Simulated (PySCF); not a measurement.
Highest harmonic wavenumber (cm⁻¹) of eight silicon and germanium compounds: PBE-D3(BJ) beside B3LYP-D3(BJ), computed with PySCF for isolated molecules in the bases named; differences from unrounded values. The eight are the first of their class met in an unordered collection, after screening for sound electronic states; none was chosen by its value. Each level has its own optimised geometry.

```csv
molecule,basis,B3LYP-D3(BJ)
"CH5ClFNSi, SMILES F[Si@@H](CN)Cl",def2-SVP,3572
"CH₈ClFSi₃, SMILES C[Si@H](Cl)[Si@@H](F)[SiH3]",def2-SVP,3135
"CH₁₀FNSi₃, SMILES [Si@H](C)([SiH2]F)N[SiH3]",def2-SVP,3570
"C₂H₈F₂Si₂, SMILES FC(F)C[SiH2][SiH3]",def2-SVP,3113
"C2H12OSi3, SMILES CO[Si@@H]([SiH3])C[SiH3]",def2-SVP,3100
"Si(H)2(OMe)(PH2) (CH₇OPSi), SMILES O(C)[SiH2]P",def2-SVP,3107
"C2H6N2OSi, SMILES CN[SiH2]N=C=O",def2-SVP,3588
"CH₇BO₂Si, SMILES COB(O)[SiH3]",def2-SVP,3881
```

**Question.** Estimate the PBE-D3(BJ) values and say how PBE-D3(BJ) differs from B3LYP-D3(BJ) over the set. (Estimate from the structure and the level; the computed values follow.)

**Answer.** 
| molecule | PBE-D3(BJ) | difference |
|---|---|---|
| CH5ClFNSi, SMILES F[Si@@H](CN)Cl | 3490 | -82 |
| CH₈ClFSi₃, SMILES C[Si@H](Cl)[Si@@H](F)[SiH3] | 3088 | -47 |
| CH₁₀FNSi₃, SMILES [Si@H](C)([SiH2]F)N[SiH3] | 3506 | -63 |
| C₂H₈F₂Si₂, SMILES FC(F)C[SiH2][SiH3] | 3061 | -51 |
| C2H12OSi3, SMILES CO[Si@@H]([SiH3])C[SiH3] | 3047 | -54 |
| Si(H)2(OMe)(PH2) (CH₇OPSi), SMILES O(C)[SiH2]P | 3042 | -65 |
| C2H6N2OSi, SMILES CN[SiH2]N=C=O | 3512 | -76 |
| CH₇BO₂Si, SMILES COB(O)[SiH3] | 3772 | -109 |
PBE-D3(BJ) lies below B3LYP-D3(BJ) in 8 and above it in 0 of the eight; the mean signed difference is -68 and the largest -109 cm⁻¹.
